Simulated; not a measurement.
Q: All-electron atom: the nobelium ion No33+ in [Xe] 4f14 5d1. Method: scalar-relativistic Kohn-Sham, PBE, spin-polarised, spherical densities, finite nucleus; open shells are filled with parallel spins first (spin-orbit coupling, left out, can overturn this in heavy ions); Fermi nuclear charge, rms radius 5.9 fm (estimated from 0.836 A^(1/3) + 0.57 fm); computed with a radial shooting solver on a logarithmic mesh with Libxc functionals. Some entries of the table are withheld. Estimate them.

orbital  occ.  eigenvalue (Ry)  <r> (bohr)  <1/r> (bohr^-1)
1s up       1        -11096.08     0.01161            149.8
1s down     1        -11096.08     0.01161            149.8
2s up       1        -2222.949     0.04869            35.40
2s down     1        -2222.919     0.04869            35.40
2p up       3        -1785.164     0.04691            27.63
2p down     3        -1785.138     0.04691            27.63
3s up       1        -633.8887      0.1260            12.90
3s down     1        -633.8756      0.1260            12.90
3p up       3        -515.0046      0.1327            10.76
3p down     3        -514.9904      0.1327            10.76
3d up       5        -428.2122      0.1214            9.848
3d down     5        -428.1895      0.1214            9.848
4s up       1        -222.8317      0.2686            5.694
4s down     1        -222.8048      0.2686            5.694
4p up       3        -183.8058      0.2932            4.864
4p down     3        -183.7805      0.2932            4.864
4d up       5        -150.5028      0.3012            4.399
4d down     5        -150.4719      0.3012            4.400
4f up       7        -117.5966      0.2872            4.077
4f down     7        -117.5649      0.2871            4.077
5s up       1        -102.1552      0.5164              (1)
5s down     1        -102.0121      0.5160              (2)
5p up       3        -88.04955      0.5679            2.460
5p down     3        -87.88418      0.5677            2.462
5d up       1              (3)      0.6100            2.218
5d down     0              (4)      0.6100            2.218

A: 
(1) 5s up <1/r> (bohr^-1): 2.809
(2) 5s down <1/r> (bohr^-1): 2.812
(3) 5d up eigenvalue (Ry): -74.81872
(4) 5d down eigenvalue (Ry): -74.64860

The calculation behind this needed 0.27 s on one thread (processor not recorded).
